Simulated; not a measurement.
The same ligand exchange along the group B, Al, Ga, In.

Program: an electronic-structure code. Geometries: PBE0-D4/def2-TZVP. ΔE: electronic, gas phase. CBS: MP2 limit from def2 TZ/QZ plus the TZ coupled-cluster correction, frozen cores. This one scheme is used for every species. Functionals use def2-TZVPP. Elements past krypton have def2 core potentials. For Ga, In outer-core shells are correlated without core-valence functions, which leaves a few kJ/mol of doubt a bond. Scalar relativity is left out up to krypton. One conformer a species, not always the lowest.

```json
{"reaction": "`[SiH3]B(Cl)Cl` + `O=C[SiH](O)Cl` → `O=C[SiH](Cl)O[SiH3]` + `ClBCl`", "ωB97X-V (kJ/mol)": "-118", "HF/CBS(def2) (kJ/mol)": "-150", "revPBE-D4 (kJ/mol)": "-96", "LDA (SPW92) (kJ/mol)": "-92"}
{"reaction": "`[SiH3][Al]([Cl])[Cl]` + `O=C[SiH](O)Cl` → `O=C[SiH](Cl)O[SiH3]` + `[Cl][AlH][Cl]`", "ωB97X-V (kJ/mol)": "-90", "HF/CBS(def2) (kJ/mol)": "-120", "revPBE-D4 (kJ/mol)": "-67", "LDA (SPW92) (kJ/mol)": "-63"}
{"reaction": "`[SiH3][Ga]([Cl])[Cl]` + `O=C[SiH](O)Cl` → `O=C[SiH](Cl)O[SiH3]` + `[Cl][GaH][Cl]`", "ωB97X-V (kJ/mol)": "-75", "HF/CBS(def2) (kJ/mol)": "-103", "revPBE-D4 (kJ/mol)": "-51", "LDA (SPW92) (kJ/mol)": "-51"}
{"reaction": "`[SiH3][In]([Cl])[Cl]` + `O=C[SiH](O)Cl` → `O=C[SiH](Cl)O[SiH3]` + `[Cl][InH][Cl]`", "ωB97X-V (kJ/mol)": "-61", "HF/CBS(def2) (kJ/mol)": "-87", "revPBE-D4 (kJ/mol)": "-40", "LDA (SPW92) (kJ/mol)": "-37"}
```

(1) Give the CCSD(T)/CBS values in the same order. (An estimate is asked.)

Largest T1 diagnostic: 0.014, for `O=C[SiH](O)Cl`.

## Answers

(1) Computed: -120, -92, -73, -58 kJ/mol.

Wall-clock times of runs on species here (4 to 11 atoms): revPBE-D4/def2-TZVPP single point (10 runs), 0.65 to 4.5 s each on 2 to 4 threads; PBE0-D4/def2-TZVP vibrational analysis (10 runs), 11 s to 3.5 min each on 2 to 4 threads, plus one NVIDIA H100 GPU for one of the runs. They ran on various AMD EPYC, Arm Neoverse and Intel Xeon processors (where recorded). Some hosts and some GPUs were shared, and the program was a development build.
